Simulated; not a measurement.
# Abstraction of H: SbH(CH3)2 + CH4GaO → SbH(CH2)(CH3) + CH5GaO

Species: SbH(CH3)2, singlet; CH4GaO `C[O][GaH]`, doublet; SbH(CH2)(CH3), doublet; CH5GaO `C[O][GaH2]`, singlet. A radical takes H: the energy is the difference in strength between the C–H bond broken and the Ga–H bond made.

Shapes, held fixed at every level: PBE0-D4/def2-TZVP. Flexible molecules stand in one conformer, not always the lowest. Programs: an electronic-structure code. The zero-point and thermal change to 298 K, harmonic and unscaled (PBE0-D4/def2-TZVP), is -14.2 kJ/mol.

```
                level                    kind  ΔH(298 K) (kJ/mol)  less CCSD(T)/def2-TZVPP core time (sum over the molecules)
          HF/def2-SVP            Hartree–Fock               +64.1                    -20.0                                  –
    PBE-D4/def2-TZVPP                     GGA               +99.0                    +14.9                               31 s
  B3LYP-D4/def2-TZVPP           global hybrid               +92.2                     +8.1                               49 s
   PBE0-D4/def2-TZVPP           global hybrid               +92.7                     +8.6                               40 s
r2SCAN0-D4/def2-TZVPP           global hybrid               +82.7                     -1.4                               69 s
   wB97X-V/def2-TZVPP  range-separated hybrid               +84.3                     +0.2                            1.8 min
    B2PLYP/def2-TZVPP           double hybrid               +91.2                     +7.1                               68 s
   CCSD(T)/def2-TZVPP   coupled cluster or CI               +84.1                      0.0                             31 min
```

The highest level, CCSD(T)/def2-TZVPP, gives ΔH(298 K) = +84.1 kJ/mol; the levels span +64.1 to +99.0. The column of differences is taken from that level and isn't an error. No measured value is set beside it here. Open shells run unrestricted unless RO is named. For atoms past krypton def2 sets carry core potentials with scalar relativity. Relativity is left out for Ga unless named. Correlated rows may include outer-core shells of Ga, Sb, which these sets cover unevenly. Core time is wall time times threads, on shared x86 and Arm servers, and rough.

Cost: 36 timed runs behind this (inputs of 7 to 10 atoms) needed 2 s to 4.9 min of wall time each (median 6 s), on 2 to 4 threads of Arm Neoverse V1 (where recorded). Of these: PBE-D4/def2-TZVPP single point (4 runs), 2 to 3.9 s each; PBE0-D4/def2-TZVPP single point (4 runs), 2.6 to 4.9 s each; r2SCAN0-D4/def2-TZVPP single point (4 runs), 3.3 to 8 s each; CCSD(T)/def2-SVP single point (4 runs), 5 to 10 s each; PBE0-D4/def2-TZVP vibrational analysis (4 runs), 60 s to 2.7 min each; CCSD(T)/def2-TZVPP single point (4 runs), 44 s to 4.9 min each. This isn't a like-for-like benchmark. Some hosts were shared, and the program was a development build.
